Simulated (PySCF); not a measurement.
Someone meant to run PySCF with B3LYP/def2-SV(P) on C₂H₂Cl, charge -1, singlet, geometry from GFN2-xTB (in this run its highest filled SCF level lies above zero, so its values depend strongly on the basis, on diffuse functions most of all).

The PySCF input:
```python
from pyscf import gto, scf, dft

mol = gto.Mole()
mol.atom = '''
    C    -0.11782134    0.97244023    0.00402460
    C     1.20949826    1.06784053    0.01132795
    Cl   -0.59700984   -0.85895942   -0.00717248
    H     1.97685805    0.28124257    0.01154024
    H     1.62224777    2.07938296    0.01827654
'''
mol.basis = 'def2-sv(p)'
mol.charge = -1
mol.verbose = 4
mol.build()

mf = dft.RKS(mol)
mf.xc = 'b3lyp'
mf.disp = 'd3-bj'
mf.kernel()
```

What the program printed (banner, timings and long lists left out):

```
number of shells = 24
number of NR pGTOs = 92
number of NR cGTOs = 50
basis = def2-sv(p)
ecp = {}

******** <class 'pyscf.dft.rks.RKS'> ********
method = RKS
initial guess = minao
damping factor = 0
level_shift factor = 0
DIIS = <class 'pyscf.scf.diis.CDIIS'>
diis_start_cycle = 1
diis_space = 8
diis_damp = 0
SCF conv_tol = 1e-09
SCF conv_tol_grad = None
SCF max_cycles = 50
direct_scf = True
direct_scf_tol = 1e-13
XC library pyscf.dft.libxc version 7.1.2
    S. Lehtola, C. Steigemann, M. J. T. Oliveira, and M. A. L. Marques,  SoftwareX 7, 1–5 (2018)
XC functionals = b3lyp
    P. J. Stephens, F. J. Devlin, C. F. Chabalowski, and M. J. Frisch,  J. Phys. Chem. 98, 11623 (1994)
radial grids:
    Treutler-Ahlrichs [JCP 102, 346 (1995); DOI:10.1063/1.469408] (M4) radial grids

becke partition: Becke, JCP 88, 2547 (1988); DOI:10.1063/1.454033
pruning grids: <function nwchem_prune>
grids dens level: 3
symmetrized grids: False
atomic radii adjust function: <function treutler_atomic_radii_adjust>
small_rho_cutoff = 0
Set gradient conv threshold to 3.16228e-05
Initial guess from minao.
tot grids = 66736
Traceback (most recent call last):
  File "input.py", line 19, in <module>
  File "<string>", line 2, in kernel
  File "site-packages/pyscf/scf/hf.py", line 2099, in scf
  File "site-packages/pyscf/scf/hf.py", line 133, in kernel
  File "site-packages/pyscf/scf/hf.py", line 311, in energy_tot
  File "site-packages/pyscf/scf/dispersion.py", line 256, in check_disp
ValueError: Unknown dispersion version d3-bj.
```

Q: Diagnose this run.

A: The dispersion key is misspelt. The program stops before any SCF cycle: `ValueError: Unknown dispersion version d3-bj.`. Mend: drop it, as the mended run does, or spell it d3bj.
```diff
 mf.xc = 'b3lyp'
-mf.disp = 'd3-bj'
 mf.kernel()
```
The mended run converges to -537.35337 Eh.
